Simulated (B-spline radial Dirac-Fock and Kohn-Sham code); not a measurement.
ΔSCF core binding energies without Breit or QED terms, calculated with a radial finite-basis atomic code.

A sound run for Cf³⁺ in the configuration [Rn] 5f9: The ground state converged in 11 iterations, with total energy -33057.97523 Ha, virial ratio 1.78840 and highest orbital energy -39.40 eV. ΔSCF binding energies: K (1s) 135893.4 eV, L3 (2p3/2) 20014.5 eV, M5 (3d5/2) 4293.5 eV.

A second run, with one unsound setting: The ground state converged in 10 iterations, with total energy -29679.77678 Ha, virial ratio 1.94430 and highest orbital energy -45.61 eV. ΔSCF binding energies: K (1s) 131551.5 eV, L3 (2p3/2) 20874.2 eV, M5 (3d5/2) 4955.9 eV.

```
iter   energy (Ha)        error
   1   -29355.36011409  1.40e+01
   2   -29659.86076549  6.41e+00
   3   -29677.44855392  2.10e+00
   4   -29679.43321823  7.43e-01
   5   -29679.75957046  2.17e-01
   6   -29679.77666267  9.38e-03
   7   -29679.77677180  4.02e-04
   8   -29679.77677499  6.39e-05
   9   -29679.77677506  1.53e-06
  10   -29679.77677506  7.62e-08
```

Q: Which fault fits the second run best?
A. tolerance below the noise
B. functional not served
C. mesh too coarse
D. speed of light below Z

A: C. The input had h = 1.3: h is too large to resolve the orbitals.
